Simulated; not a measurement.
```yaml
crystal:
  periodic: [false, false, false]
  atoms:
    - {symbol: O, position_ang: [0.090389, 3.020430, -0.965725]}
    - {symbol: Si, position_ang: [0.206672, 0.413138, 0.661902]}
    - {symbol: S, position_ang: [1.612434, -2.509226, -1.712835]}
    - {symbol: Cl, position_ang: [-3.276911, -0.656627, 1.998810]}
    - {symbol: H, position_ang: [-0.806403, 3.002721, -2.541824]}
    - {symbol: H, position_ang: [1.808195, 0.960906, 2.867799]}
    - {symbol: H, position_ang: [0.481654, -4.359845, -0.394302]}
basis:
  gaussian: {orbitals: "6-31G*", fitting: {mean_field: def2-universal-jkfit}, point_charges: [{charge: 2.00, position_ang: [4.480, 0.245, -0.393]}]}
hamiltonian: {xc: {name: HF}}
```

```sh
$ dft run in.yaml --threads 2 --pin off --events-out ev --progress --plain --max-ram 4352MiB
```

Shortened log:

```
Functional definition: HF
  name "HF"
  cite "Fock, Z. Phys. 61, 126 (1930) doi:10.1007/BF01340294"
  parent pbe
  exchange = exact_x
  correlation = 0
515 factors; integrals over basis functions are off by at most 1.6e-1 eV
mean field evaluation 1: about -33214.2721 eV, gradient 6.9e1 eV
mean field evaluation 2: about -33026.0607 eV, gradient 1.7e2 eV
mean field evaluation 4: about -33230.0750 eV, gradient 3.3e1 eV
mean field evaluation 8: about -33240.1772 eV, gradient 5.8e0 eV
mean field evaluation 16: about -33240.6618 eV, gradient 2.9e0 eV
mean field evaluation 32: about -33240.5616 eV, gradient 9.7e-1 eV
mean field evaluation 64: about -33239.4206 eV, gradient 8.7e0 eV
mean field evaluation 96: about -33238.5356 eV, gradient 1.6e1 eV
mean field evaluation 128: about -33232.7927 eV, gradient 2.7e1 eV
mean field evaluation 160: about -33239.5024 eV, gradient 7.3e0 eV
mean field evaluation 192: about -33240.4933 eV, gradient 7.5e-1 eV
mean field evaluation 224: about -33234.6865 eV, gradient 2.2e1 eV
mean field evaluation 256: about -33229.0436 eV, gradient 1.8e1 eV
mean field evaluation 288: about -33235.7742 eV, gradient 1.5e1 eV
mean field evaluation 320: about -33232.6898 eV, gradient 9.4e0 eV
mean field evaluation 384: about -33236.4350 eV, gradient 1.1e1 eV
mean field evaluation 416: about -33236.5910 eV, gradient 1.3e1 eV
mean field evaluation 448: about -33231.3699 eV, gradient 1.8e1 eV
mean field evaluation 480: about -33231.4742 eV, gradient 2.0e1 eV
mean field evaluation 512: about -33239.9717 eV, gradient 4.7e0 eV
mean field -33240.77530230 eV, -1221.5759609526 hartree, gradient 2.4e-5 eV, S^2 0.000000; 3 other end points of the search recorded, 0 dependent functions left out
reference -33240.77530230 eV, -1221.5759609526 hartree; 29, 29 occupied and 49, 49 virtual orbitals, 515 factors
Total energy: -33240.77530230 eV, -1221.5759609526 hartree
```

Task: What is wrong with this run?

Result: The coordinates are in bohr but typed as ångström. The calculation finished and met its thresholds. The result belongs to that input, not to the molecule as meant.
